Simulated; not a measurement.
Isolated molecules relaxed with PBE0-D4/def2-TZVP; ΔE leaves out vibrations. CCSD(T)/CBS is the MP2 limit (def2-TZVPP, def2-QZVPP) plus CCSD(T) − MP2 in def2-TZVPP, frozen cores. Functionals use def2-TZVPP. B3LYP here is the variant with VWN-RPA as its local correlation; programs differ in this. HSE06 is defined as in plane-wave codes.

Consider the substitution at a C–C bond: `C=C(F)C(F)(F)F` + CH₃NH₂ → `CNC(F)(F)F` + `C=CF`.

```tsv
level	ΔE (kJ/mol)	difference from CCSD(T)/CBS
LDA (SPW92)	-28.6	-4.2
PBE-D4	-23.5	0.9
revPBE-D4	-22.8	1.6
BLYP-D4	-23.5	0.9
r2SCAN-D4	-26.2	-1.8
B97M-V	-23.8	0.6
PBE0-D4	-26.4	-2.0
B3LYP-D4	-26.1	-1.7
r2SCANh-D4	-27.3	-2.9
r2SCAN0-D4	-28.7	-4.3
HSE06-D4	-26.3	-1.9
BHLYP-D4	-29.6	-5.2
CAM-B3LYP-D4	-28.8	-4.4
ωB97X-V	-28.1	-3.7
ωB97M-V	-27.3	-2.9
B2PLYP	-26.7	-2.3
PBE-QIDH	-28.3	-3.9
PBE	-23.7	0.7
revPBE	-22.2	2.2
BLYP	-23.8	0.6
r2SCAN	-26.3	-1.9
PBE0	-26.7	-2.3
B3LYP	-26.5	-2.1
r2SCANh	-27.3	-2.9
BHLYP	-30.0	-5.6
CAM-B3LYP	-29.1	-4.7
LC-ωPBE	-28.8	-4.4
MP2/def2-SVP	-36.3	-11.9
CCSD(T)/def2-SVP	-35.4	-11.0
HF/def2-TZVPP	-33.9	-9.5
MP2/def2-TZVPP	-26.4	-2.0
SCS-MP2/def2-TZVPP	-25.7	-1.3
CCSD/def2-TZVPP	-26.5	-2.1
CCSD(T)/def2-TZVPP	-25.7	-1.3
HF/def2-QZVPP	-33.3	-8.9
MP2/def2-QZVPP	-25.4	-1.0
SCS-MP2/def2-QZVPP	-24.8	-0.4
HF/CBS(def2)	-33.2	-8.8
MP2/CBS(def2)	-25.0	-0.6
CCSD/CBS(def2)	-25.2	-0.8
CCSD(T)/CBS	-24.4	0
```

Largest T1 diagnostic among the species: 0.012.

Leaving LDA and LC-ωPBE aside and taking each functional with its dispersion term where it has one, the values spread over 6.8 kJ/mol, from BHLYP-D4 to revPBE-D4. LDA lies −4.9 kJ/mol from PBE without D4. At CCSD(T), def2-SVP lies −11.0 kJ/mol from the extrapolated value and def2-TZVPP −1.3 kJ/mol. In def2-TZVPP, CCSD(T) changes the Hartree–Fock value by +8.2 kJ/mol (the triples alone add +0.9 kJ/mol) and MP2 changes it by +7.5 kJ/mol.

CCSD(T)/CBS has its own doubt, a few kJ/mol and more with outer-core shells, so smaller differences from it don't rank the levels.

Wall-clock times of runs on species here (6 to 10 atoms): BLYP-D4/def2-TZVPP single point (4 runs), 0.9 to 2.7 s each on 2 to 4 threads; HSE06-D4/def2-TZVPP single point (2 runs), 1.1 to 2.6 s each on 2 to 4 threads; r2SCAN-D4/def2-TZVPP single point (4 runs), 2.1 to 4.7 s each on 2 to 4 threads; LC-wPBE/def2-TZVPP single point, 3.2 s on 4 threads; wB97M-V/def2-TZVPP single point (4 runs), 4.1 to 11 s each on 2 to 4 threads; CCSD(T)/def2-TZVPP single point (4 runs), 7 s to 3.3 min each on 2 to 4 threads. The processor was Intel Xeon Platinum 8259CL (where recorded). Some hosts were shared, so the times are rough. The program was a development build.
